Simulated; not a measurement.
Zr I, 40 electrons, occupied as [Kr] 5s(up 0.5, down 0.5) 4d(up 2, down 1) (fractional occupations, a model configuration).

All-electron calculation, scalar-relativistic Kohn-Sham, SCAN, spin-polarised, spherical densities, finite nucleus; meta-GGA in the generalised Kohn-Sham scheme; Fermi nuclear charge, rms radius 4.2694 fm. Program: a radial shooting solver on a logarithmic mesh with Libxc functionals.

Energy parts (eV):
total: -97941.404
kinetic: 100706.269
electron-nucleus: -235886.150
Hartree: 40360.082
exchange-correlation: -3121.604

Orbitals (lengths in bohr, moments of r in powers of bohr; r(max) is where P^2 peaks; r(90%) holds 90 % of the orbital's charge):
\begin{tabular}{lrrrrrr}
orbital & occ. & eigenvalue (eV) & <r^4> & r(max) & <r^2> & r(90%) \\ \hline
1s down & 1 & -17864.00 & 8.891e-06 & 0.02414 & 0.001853 & 0.0664 \\
1s up & 1 & -17863.99 & 8.891e-06 & 0.02414 & 0.001853 & 0.0664 \\
2s up & 1 & -2485.991 & 0.001672 & 0.1368 & 0.03113 & 0.251 \\
2s down & 1 & -2485.910 & 0.001672 & 0.1368 & 0.03112 & 0.251 \\
2p up & 3 & -2213.700 & 0.001205 & 0.1095 & 0.02456 & 0.231 \\
2p down & 3 & -2213.640 & 0.001205 & 0.1095 & 0.02456 & 0.231 \\
3s up & 1 & -410.9628 & 0.08949 & 0.4076 & 0.2397 & 0.676 \\
3s down & 1 & -410.9277 & 0.08950 & 0.4076 & 0.2397 & 0.676 \\
3p up & 3 & -321.2852 & 0.1013 & 0.4021 & 0.2480 & 0.698 \\
3p down & 3 & -321.2424 & 0.1013 & 0.4021 & 0.2481 & 0.698 \\
3d up & 5 & -174.9409 & 0.1219 & 0.3484 & 0.2477 & 0.727 \\
3d down & 5 & -174.8629 & 0.1218 & 0.3484 & 0.2477 & 0.727 \\
4s up & 1 & -54.4526 & 4.403 & 1.083 & 1.695 & 1.78 \\
4s down & 1 & -53.9544 & 4.342 & 1.081 & 1.685 & 1.78 \\
4p up & 3 & -31.8631 & 7.852 & 1.184 & 2.196 & 2.06 \\
4p down & 3 & -31.2463 & 7.684 & 1.180 & 2.175 & 2.05 \\
5s up & 0.5 & -4.0661 & 458.7 & 3.236 & 16.86 & 5.72 \\
5s down & 0.5 & -3.6292 & 562.9 & 3.378 & 18.63 & 6.03 \\
4d up & 2 & -2.5628 & 149.6 & 1.626 & 7.813 & 4.19 \\
4d down & 1 & -1.8220 & 215.2 & 1.614 & 8.951 & 4.54 \\
\end{tabular}

The highest occupied level is 4d down at -1.822 eV. The density falls to 0.001 e/bohr^3 at r = 4.97 bohr. Spin moment in Bohr magnetons: 1. The electron density at the nucleus is 7.604e+04 e/bohr^3 (large components only). The spin density at the nucleus is -0.1738 e/bohr^3 (1s 0.0019, 2s -0.1449, 3s 0.1376, 4s -0.8086, 5s 0.6402). Summed over all electrons, <r^2> = 63.47 bohr^2, which gives a Langevin (diamagnetic) susceptibility term of -50.3 x 10^-6 cm^3/mol.

Run on one thread of a shared host, so times are rough (Arm Neoverse V2): 0.22 s of CPU time, 0.22 s wall, 16 iterations on 2437 mesh points.
